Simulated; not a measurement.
The numbers below are computed, except where a source is named.
Pu I, 94 electrons, occupied as [Rn] 5f7 7s1 (not the ground configuration). Level of theory: scalar-relativistic Kohn-Sham, PBE, spin-polarised, spherical densities, finite nucleus; open shells are filled with parallel spins first (spin-orbit coupling, left out, can overturn this in heavy ions); Fermi nuclear charge, rms radius 5.8948 fm (a radial shooting solver on a logarithmic mesh with Libxc functionals).

Normalised radial functions P(r) = r R(r), r in bohr:

```
   r/bohr * 6p down, o 7s up, + 5f up (the largest magnitude, 0.855, reaches the edge; | marks zero, & curves that meet)
 0.001949                             &o
 0.002288                             &o
 0.002685                             &o
  0.00315                             &o
 0.003697                             +&
 0.004373                             +&
 0.005132                             +&
 0.006023                             +&
 0.007068                             +&
 0.008361                             +o*
 0.009811                             +o*
  0.01151                             +o *
  0.01351                             &  *
  0.01586                             &   *
  0.01876                            o+   *
  0.02201                            o+    *
  0.02583                            o+    *
  0.03031                           o +    *
  0.03557                           o +   *
  0.04208                           o |+  *
  0.04938                            o|+*
  0.05795                             &+
    0.068                           * |o+
   0.0798                        *    | o+
   0.0944                       *     | o  +
   0.1108                      *      | o   +
     0.13                        *    | o     +
   0.1526                           * o         +
    0.179                            o| *         +
   0.2118                          o  |      *     +
   0.2485                          o  |        *   +
   0.2916                           o |        * +
   0.3422                             o   *  +
   0.4016                          *  | +o
   0.4751                   *    +    |    o
   0.5575               *+            |    o
   0.6543          +     *            | o
   0.7678     +                 *    o|
    0.901  +                     o    |   *
    1.066  +                  o       |              *
    1.251    +                 o      |                      *
    1.468      +                 o    |                          *
    1.723          +                  o                          *
    2.038              +              |     o                *
    2.391                 +           |          o      *
    2.806                    +        |           *  o
    3.293                      +      |       *        o
    3.864                        +    |   *            o
    4.571                         +   | *            o
    5.364                          +  |*          o
    6.295                           + *        o
    7.387                           + *     o
    8.669                            +*   o
    10.26                            +* o
    12.03                            +*o
    14.12                            +&
```

6p down: eigenvalue -17.976 eV, 4 radial nodes at r = 0.0578, 0.164, 0.377, 0.852 bohr, <r> = 1.83 bohr, 90 % of the charge inside 2.68 bohr. 7s up: eigenvalue -3.536 eV, 6 radial nodes at r = 0.0148, 0.0611, 0.157, 0.344, 0.730, 1.71 bohr, <r> = 4.29 bohr, 90 % of the charge inside 6.38 bohr. 5f up: eigenvalue -0.060 eV, 1 radial node at r = 0.419 bohr, <r> = 1.64 bohr, 90 % of the charge inside 2.80 bohr.

Time and hardware: the calculation behind this took 2.6 s on one thread (processor not recorded).
